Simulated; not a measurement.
Program: an electronic-structure code.

input.yaml

```yaml
crystal:
  periodic: [false, false, false]
  atoms:
    - { symbol: O, position_ang: [1.0275, 1.6596, 0.1949] }
    - { symbol: Ge, position_ang: [0.8349, -0.0724, -0.0004] }
    - { symbol: F, position_ang: [1.4835, -0.8583, 1.4007] }
    - { symbol: C, position_ang: [-0.9608, -0.5491, -0.1823] }
    - { symbol: Cl, position_ang: [-1.7166, 0.2195, -1.6369] }
    - { symbol: H, position_ang: [0.4499, 1.9299, 0.9923] }
    - { symbol: H, position_ang: [1.6385, -0.5194, -1.2605] }
    - { symbol: H, position_ang: [-1.0814, -1.6438, -0.2897] }
    - { symbol: H, position_ang: [-1.587, -0.2122, 0.7647] }
magnetization:
  spin_polarized: true
  initial_magnetization: 1
basis:
  gaussian: { orbitals: def2-mTZVP }
hamiltonian:
  xc: lda
neb:
  order_check: false
  images: 5
  f_tol: 0.05
  max_iterations: 8
  initial_path: idpp
  final_atoms:
    - { symbol: O, position_ang: [1.0275, 1.6596, 0.1949] }
    - { symbol: Ge, position_ang: [0.8349, -0.0724, -0.0004] }
    - { symbol: F, position_ang: [1.4835, -0.8583, 1.4007] }
    - { symbol: C, position_ang: [-0.9608, -0.5491, -0.1823] }
    - { symbol: Cl, position_ang: [-1.16668, -2.33897, -0.36072] }
    - { symbol: H, position_ang: [0.4499, 1.9299, 0.9923] }
    - { symbol: H, position_ang: [1.6385, -0.5194, -1.2605] }
    - { symbol: H, position_ang: [-1.55496, -0.23656, 0.69733] }
    - { symbol: H, position_ang: [-1.44055, -0.03824, -1.13692] }
```

Launched with:

```bash
$ dft run input.yaml --threads 2 --pin off --max-ram 3072MiB --backend cpu --events-out ev --progress --plain --runs-dir out
```

Problem. Does this input run?

Solution. The input was rejected before any iteration.

```
Error: a molecule whose nuclei and cores have a total charge of 76 cannot have a net charge of 0 together with 1 unpaired electrons
```

Run time: the LDA/def2-mTZVP path search behind this (9 atoms in its input) lasted 0.03 s of wall time on 2 threads of Arm Neoverse V1. The host was shared, so the time is rough. The program was a development build.
